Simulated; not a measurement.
Reaction (ligand exchange at a B–C bond): `BCB(C)C` + `NCS` → `BSCN` + `CB(C)C`

Calculated with an electronic-structure code (gas phase, PBE0-D4/def2-TZVP geometries, no zero-point term in ΔE). CCSD(T)/CBS is the MP2 limit (def2-TZVPP, def2-QZVPP) plus CCSD(T) − MP2 in def2-TZVPP, frozen cores. Functionals use def2-TZVPP. One conformer a species, not always the lowest.

`BCB(C)C`:

Z-matrix (Å, degrees):
```
C
B 1 1.585
B 1 1.542 2 105.8
H 1 1.092 2 110.9 3 123.3
H 1 1.097 2 105.2 3 -115.4
C 2 1.565 1 120.5 3 71.9
C 2 1.566 1 119.2 3 -107.7
H 3 1.199 1 120.5 2 -77.9
H 3 1.199 1 121.2 2 98.8
H 6 1.092 2 115.4 1 14.1
H 6 1.094 2 112.1 1 140.2
H 6 1.100 2 107.1 1 -105.0
H 7 1.100 2 106.7 1 -81.0
H 7 1.094 2 113.3 1 34.8
H 7 1.093 2 114.5 1 161.4
```

`NCS`:

Z-matrix (Å, degrees):
```
C
S 1 1.811
N 1 1.444 2 112.7
H 1 1.097 2 107.3 3 -128.3
H 1 1.092 2 104.7 3 117.9
H 2 1.342 1 96.7 3 83.9
H 3 1.012 1 111.0 2 -65.0
H 3 1.014 1 110.4 2 175.5
```

`BSCN`:

```xyz
10

B    -1.307   -0.970    1.128
S    -0.431   -1.329   -0.353
C     0.854   -0.039   -0.418
N     0.283    1.254   -0.699
H    -2.233   -1.679    1.379
H    -0.964   -0.076    1.836
H     1.577   -0.408   -1.158
H     1.349   -0.010    0.553
H    -0.119    1.281   -1.628
H     0.990    1.976   -0.640
```

`CB(C)C`:

Z-matrix (Å, degrees):
```
C
B 1 1.569
H 1 1.092 2 115.0
H 1 1.094 2 113.3 3 -126.8
H 1 1.101 2 106.5 3 117.9
C 2 1.568 1 119.6 3 158.5
C 2 1.568 1 120.6 3 -23.6
H 6 1.101 2 105.8 1 -93.9
H 6 1.093 2 114.1 1 150.3
H 6 1.093 2 114.6 1 22.8
H 7 1.101 2 106.3 1 -84.1
H 7 1.093 2 114.2 1 159.4
H 7 1.093 2 114.2 1 32.3
```

(1) Is it downhill or uphill in electronic energy at CCSD(T)/CBS, and by how much? (An estimate is asked.)

(2) What do these levels give: r2SCAN-D4, ωB97X-V, SCS-MP2/def2-TZVPP, CCSD/def2-TZVPP, CCSD(T)/def2-TZVPP, MP2/def2-QZVPP? (Estimate.)

Largest T1 diagnostic among the species: 0.013.

## Answers

(1) The calculation gave: Downhill: ΔE = -87.7 kJ/mol.

(2) The program gave: r2SCAN-D4 -92.5, ωB97X-V -86.9, SCS-MP2/def2-TZVPP -88.2, CCSD/def2-TZVPP -86.3, CCSD(T)/def2-TZVPP -88.5, MP2/def2-QZVPP -89.2 kJ/mol.

In def2-TZVPP, CCSD(T) changes the Hartree–Fock value by −3.8 kJ/mol (the triples alone add −2.2 kJ/mol) and MP2 changes it by −5.5 kJ/mol.

Wall times of runs on species here (8 to 15 atoms): PBE0-D4/def2-TZVPP single point (4 runs), 1.4 to 3.4 s each; r2SCAN-D4/def2-TZVPP single point (4 runs), 1.9 to 6 s each; wB97X-V/def2-TZVPP single point (4 runs), 4 to 10 s each; PBE0-D4/def2-TZVP relaxation (4 runs), 8.5 s to 1.7 min each; CCSD(T)/def2-TZVPP single point (4 runs), 24 s to 15 min each; PBE0-D4/def2-TZVP vibrational analysis (3 runs), 53 s to 2.4 min each. They ran on 2 to 4 threads of various Arm Neoverse and Intel Xeon processors. The hosts were shared, and the program was a development build.
